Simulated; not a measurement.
Species: Cm3+. Configuration: [Rn] 5f7 (the NIST ground configuration). Calculated with a radial shooting solver on a logarithmic mesh with Libxc functionals: scalar-relativistic Kohn-Sham, PBEsol, spin-polarised, spherical densities, finite nucleus; open shells are filled with parallel spins first (spin-orbit coupling, left out, can overturn this in heavy ions); Fermi nuclear charge, rms radius 5.8153 fm.

Local quantities along the radius. ELF = 1/(1 + alpha^2) is the electron localisation function; alpha = (tau - tau_W)/tau_unif compares the Pauli kinetic energy density with that of the uniform gas (summed over spins). tau is taken from the large components.

```
   r/bohr * ELF (the largest magnitude, 1, reaches the edge; | marks zero)
0.0009345 |                                                      *
 0.001256 |                                                      *
 0.001676 |                                                      *
 0.002253 |                                                      *
 0.003029 |                                                      *
  0.00404 |                                                      *
 0.005432 |                                                     *
 0.007245 |                                                   *
  0.00974 |                                            *
   0.0131 |                            *
  0.01747 |                  *
  0.02348 |                        *
  0.03132 |                                     *
  0.04211 |                                       *
  0.05661 |                          *
  0.07551 |                   *
   0.1015 |                                  *
   0.1354 |                                   *
    0.182 |                 *
   0.2448 |                               *
   0.3264 |                                     *
   0.4389 |                  *
   0.5854 |                          *
    0.787 |                                 *
    1.058 |                       *
    1.411 |                             *
    1.897 |                              *
    2.531 |             *
    3.402 |*
    4.574 *
```

On this mesh the ELF has minima near r = 0.017, 0.076, 0.18, 0.51, 1.1 bohr, which separate the shells, and maxima near 0.036 (0.74), 0.12 (0.70), 0.28 (0.70), 0.68 (0.64), 1.6 (0.59).

The run behind this took 0.44 s of wall time on one thread (processor not recorded).
